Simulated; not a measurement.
Species: Rn33+. Configuration: [Kr] 4d10 4f6 6s1 (not the ground configuration). Calculated with a radial shooting solver on a logarithmic mesh with Libxc functionals: Dirac Kohn-Sham, PBEsol, spin-unpolarised, spherical densities, point nucleus; open shells are shared between the two j in proportion to 2j + 1.

Normalised radial functions P(r) = r R(r) (large component), r in bohr:

| r | 4p1/2 | 4d3/2 | 6s1/2 |
|---|---|---|---|
| 0.001511 | 0.0566 | 0.0003 | 0.1328 |
| 0.001731 | 0.0649 | 0.0004 | 0.1442 |
| 0.001983 | 0.0747 | 0.0005 | 0.1559 |
| 0.002272 | 0.0862 | 0.0007 | 0.1678 |
| 0.002603 | 0.0996 | 0.0010 | 0.1797 |
| 0.002982 | 0.1155 | 0.0013 | 0.1914 |
| 0.003417 | 0.1341 | 0.0018 | 0.2023 |
| 0.003914 | 0.1559 | 0.0025 | 0.2119 |
| 0.004485 | 0.1815 | 0.0035 | 0.2198 |
| 0.005138 | 0.2114 | 0.0048 | 0.2251 |
| 0.005886 | 0.2461 | 0.0067 | 0.2269 |
| 0.006744 | 0.2863 | 0.0093 | 0.2243 |
| 0.007726 | 0.3323 | 0.0129 | 0.2161 |
| 0.008852 | 0.3843 | 0.0179 | 0.2012 |
| 0.01014 | 0.4424 | 0.0247 | 0.1784 |
| 0.01162 | 0.5060 | 0.0342 | 0.1467 |
| 0.01331 | 0.5738 | 0.0471 | 0.1054 |
| 0.01525 | 0.6435 | 0.0647 | 0.0544 |
| 0.01747 | 0.7118 | 0.0884 | -0.0057 |
| 0.02002 | 0.7735 | 0.1199 | -0.0732 |
| 0.02293 | 0.8218 | 0.1614 | -0.1446 |
| 0.02628 | 0.8480 | 0.2150 | -0.2151 |
| 0.0301 | 0.8417 | 0.2832 | -0.2776 |
| 0.03449 | 0.7918 | 0.3677 | -0.3238 |
| 0.03951 | 0.6876 | 0.4697 | -0.3441 |
| 0.04563 | 0.5089 | 0.5958 | -0.3269 |
| 0.05228 | 0.2733 | 0.7283 | -0.2668 |
| 0.0599 | -0.0204 | 0.8660 | -0.1621 |
| 0.06862 | -0.3524 | 0.9959 | -0.0185 |
| 0.07862 | -0.6886 | 1.0998 | 0.1480 |
| 0.09007 | -0.9806 | 1.1539 | 0.3106 |
| 0.1032 | -1.1709 | 1.1316 | 0.4342 |
| 0.1182 | -1.2025 | 1.0073 | 0.4808 |
| 0.1355 | -1.0334 | 0.7633 | 0.4209 |
| 0.1552 | -0.6527 | 0.3971 | 0.2456 |
| 0.1778 | -0.0936 | -0.0714 | -0.0216 |
| 0.2037 | 0.5642 | -0.5970 | -0.3199 |
| 0.2334 | 1.2058 | -1.1124 | -0.5600 |
| 0.2674 | 1.7089 | -1.5396 | -0.6476 |
| 0.3063 | 1.9781 | -1.8087 | -0.5195 |
| 0.3509 | 1.9767 | -1.8778 | -0.1805 |
| 0.4021 | 1.7380 | -1.7480 | 0.2768 |
| 0.4606 | 1.3511 | -1.4636 | 0.6865 |
| 0.5278 | 0.9256 | -1.0984 | 0.8643 |
| 0.6046 | 0.5539 | -0.7326 | 0.6907 |
| 0.6927 | 0.2859 | -0.4292 | 0.1857 |
| 0.7936 | 0.1252 | -0.2176 | -0.4755 |
| 0.9093 | 0.0456 | -0.0936 | -1.0365 |
| 1.042 | 0.0135 | -0.0336 | -1.2894 |
| 1.193 | 0.0031 | -0.0097 | -1.1818 |
| 1.367 | 0.0006 | -0.0022 | -0.8441 |
| 1.567 | 0.0001 | -0.0004 | -0.4763 |
| 1.795 | 0.0000 | 0.0000 | -0.2101 |
| 2.056 | 0.0000 | 0.0000 | -0.0710 |
| 2.356 | 0.0000 | 0.0000 | -0.0179 |
| 2.699 | 0.0000 | 0.0000 | -0.0033 |
| 3.092 | 0.0000 | 0.0000 | -0.0004 |

4p1/2: eigenvalue -2020.4 eV, 2 radial nodes at r = 0.0594, 0.181 bohr, <r> = 0.341 bohr, 90 % of the charge inside 0.492 bohr. 4d3/2: eigenvalue -1627.5 eV, 1 radial node at r = 0.174 bohr, <r> = 0.364 bohr, 90 % of the charge inside 0.534 bohr. 6s1/2: eigenvalue -678.80 eV, 5 radial nodes at r = 0.0173, 0.0697, 0.176, 0.371, 0.720 bohr, <r> = 1.02 bohr, 90 % of the charge inside 1.39 bohr.

Cost: the calculation behind this took 0.13 s on one thread (processor not recorded).
